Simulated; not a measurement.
Question: Charge is removed step by step from the 6d up level of Hs3+, starting from [Rn] 5f14 6d(up 4, down 0) 7s1. Calculated with a radial shooting solver on a logarithmic mesh with Libxc functionals: scalar-relativistic Kohn-Sham, LDA (Slater exchange, Perdew-Wang correlation), spin-polarised, spherical densities, point nucleus; open shells are filled with parallel spins first (spin-orbit coupling, left out, can overturn this in heavy ions). At the starting occupation the eigenvalue is -35.496 eV. Estimate the energy to remove one whole electron from this level, the eigenvalue at the end, and how far E(n) bends from a straight line.

Answer: Delta-SCF 41.311 eV; final eigenvalue -47.283 eV; the deviation from the straight line is -1.473 eV at 0.5 electron removed, the largest on the grid computed. Slater's transition state (half an electron removed) gives 41.302 eV. Integrating minus the eigenvalue over the occupation (Janak's theorem) gives 41.331 eV. In this scalar-relativistic scheme the density is built from large components alone, so the theorem holds only approximately. The mean slope of the eigenvalue, de/dn, is 11.8 eV per electron.

Timing: 5 timed runs behind this needed 0.31 s of wall time each, on one thread (processor not recorded).
